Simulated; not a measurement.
Valence configurations of Fr (all share [Rn]). All-electron calculation, Dirac Kohn-Sham, PBE, spin-unpolarised, spherical densities, finite nucleus; open shells fill j = l - 1/2 first; Fermi nuclear charge, rms radius 5.6951 fm. Program: a radial shooting solver on a logarithmic mesh with Libxc functionals. Energies are relative to 7s1; eigenvalues in eV.

7s1: E (eV) 0.000; e(7s1/2) -2.170
7p1: E (eV) 1.439; e(7p1/2) -1.320
5f1: E (eV) 3.115; e(5f5/2) -0.432
6d1: E (eV) 1.876; e(6d3/2) -0.601
7s0.5 7p0.5: E (eV) 0.713; e(7p1/2) -1.059; e(7s1/2) -2.499

NIST lists [Rn] 7s1 as the ground configuration; this level of theory agrees among the configurations tried. The energies are those of spherical spin-averaged densities, not of single terms.

Cost: 5 timed runs behind this took 0.2 to 0.25 s of wall time each (median 0.2 s), on one thread (processor not recorded).
